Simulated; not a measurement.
C3H6O3P2Ru⁻, that is Ru(PH3)2(CO)3 with one electron more. The state is a doublet with charge -1. Geometry PBE-D4/def2-SVP, that of the neutral singlet; atoms count from 1.

```xyz
15

Ru   -0.007    0.007    0.005
P     1.503   -1.417   -1.041
H     1.968   -1.106   -2.360
H     1.137   -2.781   -1.279
H     2.778   -1.659   -0.436
P    -1.518    1.432    1.052
H    -2.819    1.615    0.485
H    -1.184    2.813    1.223
H    -1.927    1.162    2.396
C     0.010    1.145   -1.541
O     0.042    1.818   -2.496
C     1.258    0.293    1.421
O     2.048    0.446    2.269
C    -1.270   -1.435    0.123
O    -2.018   -2.331    0.179
```

In the def2 sets Ru takes a core potential; there is no spin–orbit coupling. The highest occupied level of the charge -1 doublet lies above zero (up to 1.24 eV). Energy differences disagree on whether the electron is bound (positive means bound): -0.06 eV (vertical, to the charge 0 singlet, at PBE0-D4/def2-TZVPD), but 0.19 eV at PBE-D4/def2-TZVPD.

**Question.** Estimate the Mulliken populations from the PBE0/def2-TZVPD orbitals of the program.

**Answer.** 
```tsv
atom	charge (e)	spin (α − β)	d electrons
Ru1	0.49	-0.50	6.71
P2	-0.73	0.40	–
H3	0.13	0.00	–
H4	0.13	0.00	–
H5	0.13	0.00	–
P6	-0.94	0.55	–
H7	0.18	-0.02	–
H8	0.18	-0.01	–
H9	0.18	-0.01	–
C10	-0.12	0.41	–
O11	-0.13	-0.20	–
C12	-0.12	0.41	–
O13	-0.13	-0.20	–
C14	-0.12	0.41	–
O15	-0.13	-0.20	–
```
Mulliken values and Mayer orders depend strongly on the basis. With diffuse functions, as here, like atoms can get unlike values, and bond orders can come out too low or too high.

**Question.** Where does the spin sit?

**Answer.** Summed by element: Ru -0.50, P 0.94, H -0.05, C 1.22, O -0.61, of 1 unpaired in all. Largest on single atoms: P6 0.55, Ru1 -0.50, C14 0.41.

**Question.** And the Mayer bond orders between bonded heavy atoms (over 0.3)?

**Answer.** Ru1–P2 0.69 (2.32 Å); Ru1–P6 0.56 (2.33 Å); C10–O11 1.73 (1.17 Å); C12–O13 1.73 (1.17 Å); C14–O15 1.73 (1.17 Å). Values over 0.3 also appear between atoms too far apart for a bond (Ru1–O11 0.38 at 3.09 Å; Ru1–O13 0.38 at 3.09 Å; Ru1–O15 0.38 at 3.09 Å; P2–P6 0.55 at 4.65 Å; P2–C10 0.35 at 3.01 Å; P2–C12 0.35 at 3.01 Å; P2–C14 0.35 at 3.01 Å; P6–C10 0.44 at 3.02 Å); they arise where an orbital or an unpaired electron spreads over both atoms.
